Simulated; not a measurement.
Question: The mean radii <r> (bohr) of the occupied orbitals of an atom or ion are listed with their occupations. All-electron calculation, Dirac Kohn-Sham, LDA (Slater exchange, Perdew-Zunger correlation), spin-unpolarised, spherical densities, finite nucleus; Fermi nuclear charge, rms radius of each element as measured or else 0.836 A^(1/3) + 0.57 fm. Program: a radial shooting solver on a logarithmic mesh with Libxc functionals.

| orbital | occ. | <r> |
|---|---|---|
| 1s1/2 | 2 | 0.009327 |
| 2s1/2 | 2 | 0.03819 |
| 2p1/2 | 2 | 0.02929 |
| 2p3/2 | 4 | 0.04325 |
| 3s1/2 | 2 | 0.1017 |
| 3p1/2 | 2 | 0.09360 |
| 3p3/2 | 4 | 0.1185 |
| 3d3/2 | 4 | 0.1008 |
| 3d5/2 | 6 | 0.1074 |
| 4s1/2 | 2 | 0.2184 |
| 4p1/2 | 2 | 0.2133 |
| 4p3/2 | 4 | 0.2585 |
| 4d3/2 | 4 | 0.2495 |
| 4d5/2 | 6 | 0.2612 |
| 4f5/2 | 6 | 0.2401 |
| 4f7/2 | 8 | 0.2456 |
| 5s1/2 | 2 | 0.4299 |
| 5p1/2 | 2 | 0.4350 |
| 5p3/2 | 4 | 0.5224 |
| 5d3/2 | 4 | 0.5489 |
| 5d5/2 | 6 | 0.5742 |
| 6s1/2 | 2 | 0.8648 |
| 6p1/2 | 2 | 0.9140 |
| 5f5/2 | 6 | 0.6503 |
| 5f7/2 | 8 | 0.6657 |
| 6p3/2 | 4 | 1.136 |
| 6d3/2 | 4 | 1.419 |
| 6d5/2 | 6 | 1.522 |
| 7s1/2 | 2 | 2.069 |
| 7p1/2 | 1 | 2.502 |
| 7p3/2 | 2 | 3.595 |

Name the element and its charge. Open shells, if any, are shared by 2j + 1.

Answer: Z = 115, moscovium, charge 0: Mc in [Rn] 5f14 6d10 7s2 7p3. The 1s radius gives Z: for a bare nucleus <r> = (2 gamma + 1)/(2Z) with gamma = sqrt(1 - (Z/c)^2), 0.009077 bohr for Z = 115, and screening makes it slightly larger (0.009327 here). The occupations add up to 115, and the charge is Z minus that.

Cost: the calculation behind this took 0.26 s of wall time on one thread (processor not recorded).
